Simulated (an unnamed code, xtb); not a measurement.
One start relaxed at several levels (xtb for GFN2-xTB, else the unnamed code in def2-TZVP with def2 ECPs; the unnamed code runs restricted): HfHCl3, start shape: square planar, trans Cl/Cl, Cl/H.

```xyz
5

Hf    -0.0073     0.1020    -0.0937
H     -0.1135     1.5824    -1.4525
Cl    -2.5767     0.5682     0.6150
Cl     0.1355    -1.8886     1.7335
Cl     2.5621    -0.3641    -0.8023
```
Charge 0, spin multiplicity 1.

The start has about C2v symmetry, which a relaxation tends to keep; saddle points are then followed down their imaginary modes, and whether a run stops on one can hang on numerical noise. Bonds are judged by distance (1.2 times the sum of covalent radii, 1.32 for bridging hydrogen, 1.5 where pieces are held stiffly; atoms across a flat four-ring of two O, N, S or halogen bridges, and doubly bridged s-block atoms, are not joined).

```
level                first stationary point  lowering from it (kcal/mol)          final structure  point group  Cl–Hf bonds (Å)  Hf–H bonds (Å)  lowest mode (cm⁻¹)  rough cost (core-s, shared machine)
--------  ---------------------------------  ---------------------------  -----------------------  -----------  ---------------  --------------  ------------------  -----------------------------------
GFN2-xTB      first-order saddle, 147i cm⁻¹                         12.6  same bonds, tetrahedral          C3v   2.291 to 2.292           1.819                  68                                    -
PBE       saddle of order 2, 622i, 53i cm⁻¹                         52.7  same bonds, tetrahedral          C3v            2.330           1.836                  84                                  200
PBE0      saddle of order 2, 606i, 43i cm⁻¹                         52.7  same bonds, tetrahedral          C3v              [?]             [?]                  87                                  400
```

Task: Estimate the withheld PBE0 entries.

Result: 
- PBE0, Cl–Hf bonds (Å): 2.320
- PBE0, Hf–H bonds (Å): 1.826

Spin–orbit coupling is left out, which matters for heavy atoms.
